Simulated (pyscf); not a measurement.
H₂C⁻–CH₂–OH → H₃C–CH₂–O⁻, a hydrogen shift (singlet surface; H–O broken, C–H formed). PySCF, gas phase, ωB97X-D3(BJ)/def2-SVPD geometries. MP2 and CC: frozen core, UHF for open shells. ΔMP2 is the change of the MP2 total energy from the triple- to the quadruple-zeta basis. Energies in kcal/mol from the reactant's lowest minimum found.

AM1 to PM7: differences of heats of formation from MOPAC. 

Q: In single points PM3 puts the saddle at 14.3 kcal/mol and the reaction energy at -25.5 kcal/mol. Should these be trusted to within a few kcal/mol? Compare with CCSD(T)/def2-TZVPPD + ΔMP2(QZVPPD).

A: CCSD(T)/def2-TZVPPD + ΔMP2(QZVPPD) gives ΔE‡ = 15.2 kcal/mol and ΔE = -21.7 kcal/mol. PM3 lies 1.0 kcal/mol under it in the barrier and 3.8 kcal/mol under it in the reaction energy, so on this step it does not hold to within 3.0 kcal/mol. CCSD(T)/def2-TZVPPD + ΔMP2(QZVPPD) has limits of its own. On the product side the descent ends at ethoxide with its methyl group eclipsed, which is the top of the methyl rotation and no minimum, 3.6 kcal/mol over the staggered minimum and 35.0 kcal/mol under the saddle at ωB97X-D3(BJ). This is the saddle that the search found; another between the same sides may lie lower. The CCSD(T) − MP2 part came from the unnamed code, without density fitting, on the same reference.
